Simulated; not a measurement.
Reactions of `[OH][GeH2][TeH]`.

Computed with an electronic-structure code on PBE0-D4/def2-TZVP structures; ΔE is electronic, products minus reactants. CCSD(T)/CBS adds triple-zeta CCSD(T) − MP2 to the extrapolated MP2 energy (def2 sets, frozen cores). This one scheme is used for every species. Elements past krypton have def2 core potentials. For Ge, Te outer-core shells are correlated without core-valence functions, which leaves a few kJ/mol of doubt a bond. Scalar relativity is left out up to krypton. One conformer a species, not always the lowest.

Q: Order these by ΔE at CCSD(T)/CBS, lowest first. (Estimate.)
A. `[OH][GeH2][TeH]` + `C[SiH](O)O` → `C[SiH](O)[O][GeH2][OH]` + H₂Te
B. `[OH][GeH2][TeH]` + `ClCC1=CN1` → `[OH][GeH2][C]1=CN1` + `ClC[TeH]`
C. `[OH][GeH2][TeH]` + `C[SiH]1[O][AlH]1` → `C[SiH]1[O][Al]1[TeH]` + `[OH][GeH3]`
D. `[OH][GeH2][TeH]` + `N[SiH](O)F` → `[OH][GeH2][NH][SiH](O)F` + H₂Te
E. `[OH][GeH2][TeH]` + `CC(O)O` → `CC(O)(O)[TeH]` + `[OH][GeH3]`

A: C (-0.54 eV), A (+0.08 eV), D (+0.35 eV), B (+0.81 eV), E (+1.23 eV).

Largest T1 diagnostic: 0.015, for `C[SiH]1[O][AlH]1`.

Wall times of runs on species here: PBE0-D4/def2-TZVP vibrational analysis (10 runs), 1.5 s to 4 min each. They ran on 2 to 4 threads of various AMD EPYC, Arm Neoverse and Intel Xeon processors (where recorded). Some shared hosts; development build.
